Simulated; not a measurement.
One change: `OB[SiH](F)[AlH2]` becomes `FC[SiH](F)[AlH2]`.

PBE0-D4/def2-TZVP geometries, multiplicity 1. Each molecule was computed in one conformer, which needn't be the lowest.

```csv
property,`OB[SiH](F)[AlH2]`
LUMO energy (PBE0/def2-TZVPP) / eV,-2.11
HOMO–LUMO gap (PBE0/def2-TZVPP) / eV,4.95
zero-point energy (PBE0-D4/def2-TZVP) / kJ/mol,138.3
HOMO–LUMO gap (PBE/def2-TZVPP) / eV,3.09
HOMO–LUMO gap (ωB97M-V/def2-TZVPP) / eV,8.57
HOMO–LUMO gap (B3LYP/def2-TZVPP) / eV,4.58
```

What does the change do to each property? (Estimate.)

The program gave:
```tsv
property	`FC[SiH](F)[AlH2]`	shift
LUMO energy (PBE0/def2-TZVPP) / eV	-2.46	-0.35
HOMO–LUMO gap (PBE0/def2-TZVPP) / eV	5.19	0.24
zero-point energy (PBE0-D4/def2-TZVP) / kJ/mol	143.8	5.5
HOMO–LUMO gap (PBE/def2-TZVPP) / eV	3.25	0.16
HOMO–LUMO gap (ωB97M-V/def2-TZVPP) / eV	8.85	0.28
HOMO–LUMO gap (B3LYP/def2-TZVPP) / eV	4.81	0.23
```

With PBE0 the HOMO falls by 0.59 eV and the LUMO falls by 0.35 eV, so the gap widens by about 0.24 eV. PBE moves the HOMO by -0.49 eV and ωB97M-V by -0.63 eV.

B3LYP here is the variant with VWN-RPA as its local correlation; programs differ in this.

Wall-clock times of runs on species here (10 atoms): PBE0-D4/def2-TZVPP single point (2 runs), 2.8 to 3.7 s each; PBE0-D4/def2-TZVP vibrational analysis (2 runs), 66 s to 2.5 min each. They ran on 4 threads of Arm Neoverse V2 or virtual AMD Turin (where recorded). Some hosts were shared, and the program was a development build.
